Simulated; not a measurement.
Ac2+, configuration [Rn] 7p(1/2: 1, 3/2: 0) (not the ground configuration). Method: Dirac Kohn-Sham, PBE, spin-unpolarised, spherical densities, finite nucleus; Fermi nuclear charge, rms radius 5.6697 fm; computed with a radial shooting solver on a logarithmic mesh with Libxc functionals.

Normalised radial functions P(r) = r R(r) (large component), r in bohr:

```
   r/bohr * 5d3/2, o 5d5/2, + 6p1/2 (the largest magnitude, 1.15, reaches the edge; | marks zero, & curves that meet)
0.0006636                             &
 0.001081                             &
 0.001747                             &
 0.002846                             &+
   0.0046                             &+
 0.007493                             & +
  0.01211                             &  +
  0.01973                             |&  +
  0.03188                             |  &+
  0.05193                             |+     &
  0.08393                         +   |         o*
   0.1367                          +  |    *o
    0.221                  *o         |     +
     0.36                 o*          | +
   0.5864                  +          |              o *
   0.9476                             |   +                      &
    1.544                             |          *o        +
    2.495                             |*o         +
    4.064                             & +
    6.568                             &
     10.7                             &
```

5d3/2: eigenvalue -98.380 eV, 2 radial nodes at r = 0.160, 0.445 bohr, <r> = 0.945 bohr, 90 % of the charge inside 1.38 bohr. 5d5/2: eigenvalue -92.204 eV, 2 radial nodes at r = 0.166, 0.458 bohr, <r> = 0.974 bohr, 90 % of the charge inside 1.42 bohr. 6p1/2: eigenvalue -39.722 eV, 4 radial nodes at r = 0.0553, 0.163, 0.382, 0.883 bohr, <r> = 1.79 bohr, 90 % of the charge inside 2.56 bohr.

Time and hardware: the run behind this took 0.2 s on one thread (processor not recorded).
